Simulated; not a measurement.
A geometry optimisation was started from the structure below. OH3, start shape: pyramidal, angles summing to 284°.

```xyz
4

O      0.0000     0.0000     0.3752
H      0.8007     0.0000    -0.1251
H     -0.4003     0.6934    -0.1251
H     -0.4003    -0.6934    -0.1251
```
Charge 0, spin multiplicity 2.

Level of theory: frozen-core CCSD(T)/def2-TZVP, unrestricted.

After 5 energy evaluations the energy has fallen by 70.8 kJ/mol and the intended bonds are there, in a shape that is pyramidal, angles summing to 322°. The end point (C3v): minimum.

Final geometry:
```xyz
4

O      0.0000     0.0000     0.2842
H      0.9669     0.0000    -0.0948
H     -0.4834     0.8373    -0.0948
H     -0.4834    -0.8373    -0.0948
```

At the end point <S²> of the reference = 0.76. Bonds are judged by distance (1.2 times the sum of covalent radii, 1.32 for bridging hydrogen, 1.5 where pieces are held stiffly; atoms across a flat four-ring of two O, N, S or halogen bridges, and doubly bridged s-block atoms, are not joined).
